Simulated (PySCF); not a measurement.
## Calculated NMR parameters of Cl[Si](Cl)(Cl)c1ccccc1

```
Formula                               : C6H5Cl3Si
SMILES                                : Cl[Si](Cl)(Cl)c1ccccc1
InChI                                 : InChI=1S/C6H5Cl3Si/c7-10(8,9)6-4-2-1-3-5-6/h1-5H
Point group of the computed structure : C1
Degrees of unsaturation               : 4
Carbon signals                        : 4
Proton signals                        : 3
```

Structure with atom numbers: `[Cl:1][Si:2]([Cl:3])([Cl:4])[c:5]1[cH:6][cH:7][cH:8][cH:9][cH:10]1`. Each H is labelled by its parent atom.

Non-relativistic Hamiltonian, one conformer, rapidly exchanging positions averaged, isolated molecule. Structure optimised with PBE0-D3(BJ)/def2-SVP; shieldings: GIAO B3LYP/pcSseg-1; PySCF 2.14.

Scale: TMS for 1H, 13C, 29Si (reference shieldings calculated alike).

| carbon | δC, type | δH (multiplicity) | HMBC from (2–3 bonds) | span of the C tensor (ppm) |
| --- | --- | --- | --- | --- |
| C5 | 139.1, C | – | H(C6)/H(C10), H(C7)/H(C9) | 214 |
| C6/C10 | 139.7, CH | 7.70 (d) | H(C6)/H(C10), H(C8), H(C7)/H(C9) | 246 |
| C7/C9 | 134.3, CH | 7.43 (m) | H(C6)/H(C10), H(C8), H(C7)/H(C9) | 238 |
| C8 | 138.8, CH | 7.48 (m) | H(C6)/H(C10), H(C7)/H(C9) | 243 |

Other nuclei:
```json
{"atoms": "Si2", "nucleus": "29Si", "environment": "silicon bonded to C, 3 Cl", "δ (ppm)": "27.5", "σ (ppm)": "310.4"}
```

Carbon types of the structure: 1 × C, 5 × CH, which accounts for all hydrogens. δC 139.7, 138.8, 134.3: aromatic CH; the aromatic region. δC 139.1: substituted aromatic carbon. δH 7.70, 7.48, 7.43: hydrogen on an aromatic CH; the ring current deshields protons in the ring plane.

Shifts are as computed. Against solution values, carbons near 30 ppm lie about +2 ppm off and those near 130 ppm about +6 ppm. Of 1211 compounds with measured shifts, 218 miss one by over three times the rms of a fit or turn the order of signals round; such compounds aren't used in these exercises. No couplings were computed; multiplicities are counted from neighbouring protons, with m where these are inequivalent, close in shift, in a saturated or five-membered ring or joined by F or P, and br s for small geminal =CH2 splittings.

The B3LYP/pcSseg-1 NMR shielding run behind this (15 atoms in its input) took 42 s on one thread (processor not recorded).
